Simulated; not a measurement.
Reactions of `C[CH](C)[Mg][OH]`.

Gas-phase electronic energies from the program, PBE0-D4/def2-TZVP geometries. CBS: MP2 limit from def2 TZ/QZ plus the TZ coupled-cluster correction, frozen cores. This one scheme is used for every species. DFT in def2-TZVPP. def2 core potentials past Kr. For In, Mg, Se, Ti outer-core shells are correlated without core-valence functions, which leaves a few kJ/mol of doubt a bond. Scalar relativity is left out up to krypton. One conformer a species, not always the lowest.

```tsv
reaction	PBE0-D4 (eV)
`C[CH](C)[Mg][OH]` + `C[O][In]([OH])[SH]` → `C[O][In]([SH])[O]C(C)C` + `[OH][MgH]`	0.19
`C[CH](C)[Mg][OH]` + dimethylamine → `C[N](C)[Mg][OH]` + propane	-0.83
`C[CH](C)[Mg][OH]` + CH₃OH → `C[O][Mg][OH]` + propane	-1.57
`C[CH](C)[Mg][OH]` + tert-butanol → `CC(C)OC(C)(C)C` + `[OH][MgH]`	0.22
`C[CH](C)[Mg][OH]` + `CB(N)O` → `CNB(C)O` + `C[CH2][Mg][OH]`	0.28
`C[CH](C)[Mg][OH]` + `[OH][Ti]([F])([Cl])[SeH]` → `C[O][Ti]([F])([Cl])[SeH]` + `C[CH2][Mg][OH]`	0.21
`C[CH](C)[Mg][OH]` + `CO[SiH](F)[SeH]` → `CO[SiH](F)[Se]C` + `C[CH2][Mg][OH]`	-0.05
`C[CH](C)[Mg][OH]` + `CB(O)O` → `COB(C)O` + `C[CH2][Mg][OH]`	0.32
```

Give the CCSD(T)/CBS values in the same order. (Best estimate.)

The calculation gave: 0.23, -0.87, -1.63, 0.27, 0.31, 0.22, -0.04, 0.34 eV.

Largest T1 diagnostic: 0.023, for `[OH][Ti]([F])([Cl])[SeH]`.

Wall-clock times of runs on species here (4 to 24 atoms): PBE0-D4/def2-TZVPP single point (20 runs), 0.4 to 13 s each on 2 to 4 threads, plus one NVIDIA H100 GPU for 4 of the runs; PBE0-D4/def2-TZVP vibrational analysis (12 runs), 4.2 s to 11 min each on 2 to 4 threads. They ran on various AMD EPYC, Arm Neoverse and Intel Xeon processors (where recorded). Some hosts and some GPUs were shared, and the program was a development build.
